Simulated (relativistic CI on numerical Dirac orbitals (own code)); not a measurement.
**Level scheme of Fm LXVII**

These numbers are calculated, not measured: Dirac-Coulomb-Breit CI, orbitals from a KLI potential per configuration, model QED (radiative potential, 1s self-energy scaled to tabulated hydrogen-like ionisation energies), unscaled Slater integrals (own radial code, finite nucleus).

Configuration list (outside the closed core [Ar] 3d10): 4s²4p⁴, 4s²4p³4d, 4s4p⁵, 4p⁶, 4s²4p³4f, 4s4p⁴4d, 4s4p⁴4f, 4s²4p²4d4f, 4s4p³4d², 4p⁵4d, 4p⁵4f, 4p⁴4d², 4p³4d³, 4p³4d²4f. Double excitations out of closed p, d and f shells are left out; levels of such configurations are missing from the list, as are those of other unlisted configurations, and high levels can miss mixing partners.

The lowest level is 4s²4p⁴ ³P2, with 67 % of that term; Hund's rules for 4s²4p⁴ give ³P with J = 2, in agreement.

```csv
No.,Configuration,Term,J,E (eV),%,Next component (%),Lifetime (s)
1,4s²4p⁴,³P,2,0.000,67,32 ¹D,
2,4s²4p⁴,¹S,0,15.355,65,35 ³P,5.41e-02
3,4p³(2P°)4d,³D°,2,248.440,32,29 ³F°,2.50e-11
4,4p³(2P°)4d,³P°,0,253.021,64,24 ⁵D°,1.16e+00
5,4p³(2P°)4d,³D°,1,254.772,35,28 ³P°,1.02e-11
6,4p³(2P°)4d,³F°,3,255.064,27,22 ³G°,9.27e-11
7,4p³(2P°)4d,³F°,4,346.532,51,24 ⁵D°,2.18e-07
8,4p³(2D°)4d,³D°,2,354.152,34,29 ³P°,1.29e-12
9,4p³(2P°)4d,³D°,3,370.257,45,20 ¹F°,4.60e-13
10,4p³(4S°)4d,³D°,1,376.231,33,29 ³P°,7.01e-13
11,4s²4p⁴,³P,1,484.470,100,,7.34e-10
12,4s²4p⁴,¹D,2,490.866,67,32 ³P,1.10e-09
13,4p³(2P°)4f,³F,3,635.192,33,32 ³G,1.04e-12
14,4p³(2P°)4f,³F,2,641.319,41,22 ³D,1.02e-12
15,4p³(2P°)4f,³G,4,644.009,29,20 ³H,9.08e-13
16,4p³(2P°)4f,³D,1,645.062,59,24 ⁵F,9.76e-13
17,4s4p⁵,³P°,2,662.801,93,3 4s²4p³4d ³P°,2.46e-13
18,4p³(2P°)4f,³G,5,671.557,52,24 ⁵F,1.43e-12
19,4p³(4S°)4f,³F,3,671.621,33,32 ³D,1.71e-12
20,4p³(2P°)4f,³F,4,675.192,48,23 ¹G,1.71e-12
21,4s4p⁵,¹P°,1,682.629,54,32 ³P°,1.34e-13
22,4p³(2P°)4f,¹D,2,684.490,29,28 ³D,1.72e-12
23,4p³(2D°)4d,³F°,2,725.007,44,29 ⁵D°,3.93e-11
24,4p³(4S°)4d,⁵D°,1,725.342,43,43 ³D°,1.32e-12
25,4p³(4S°)4d,⁵D°,0,726.422,55,23 ¹S°,1.21e-11
26,4p³(2D°)4d,³G°,3,731.189,35,28 ³F°,5.27e-12
27,4p³(2D°)4d,³G°,4,736.609,50,38 ¹G°,2.06e-09
28,4p³(2P°)4d,³F°,2,747.110,69,21 ¹D°,1.36e-12
29,4p³(2D°)4d,³D°,3,759.688,36,25 ¹F°,6.81e-14
30,4p³(2D°)4d,³D°,2,762.807,33,29 ³P°,5.51e-14
31,4p³(2D°)4d,³P°,1,765.946,38,35 ³S°,4.59e-14
32,4p³(2P°)4d,³D°,1,777.299,46,34 ¹P°,5.43e-14
33,4p³(2D°)4d,³D°,3,820.409,54,26 ⁵D°,4.34e-11
34,4p³(4S°)4d,⁵D°,4,820.803,53,22 ³G°,9.62e-10
35,4p³(2D°)4d,³F°,4,829.566,70,27 ¹G°,1.54e-09
36,4p³(2D°)4d,³G°,5,832.204,99,,1.20e-09
37,4p³(4S°)4d,³D°,1,834.007,47,28 ¹P°,1.68e-12
38,4p³(2D°)4d,¹S°,0,834.738,55,44 ³P°,1.89e-12
39,4p³(2P°)4d,³D°,2,844.891,42,42 ³P°,2.25e-11
40,4p³(2P°)4d,¹F°,3,850.104,37,31 ³F°,2.29e-10
41,4p³(4S°)4d,³D°,2,857.477,44,25 ¹D°,4.60e-13
42,4p³(2D°)4d,³S°,1,858.234,40,29 ¹P°,3.87e-13
43,4p³(2D°)4d,¹F°,3,865.259,45,27 ³D°,3.59e-13
44,4p³(2D°)4d,³P°,2,866.259,47,33 ¹D°,2.87e-13
45,4p²(1S)4d<2D>4f,³H°,4,881.394,41,23 ⁵I°,
```

Energies count from the lowest computed level; ° marks odd parity; lifetimes are radiative, by E1, M1, E2, M2, E3 decay to levels of this space only; some are left blank where a channel outside the calculation adds to the decay or the decay crosses a small, uncertain gap. Percentages are summed over parent terms; the parents shown are those of the largest component, closed shells are left out there, and <> holds an intermediate term.

The mean weight of the leading LS term, summed over parents, in these 45 levels is 49 %, and that of the leading jj configuration (from the same eigenvectors) 98 %, so jj coupling describes them better and the LS labels are nominal.

At this charge energies of transitions that change n are usually good to better than 1 %, and those within a shell (Δn = 0) to a few per cent.

LS names give the leading component of a level, which can be under half, so a name can repeat, a term be missing and a line seem to break the LS rules.

The calculation behind this took 3.9 s (wall time) on one thread of Arm Neoverse N1. The host was shared, so the time is rough.
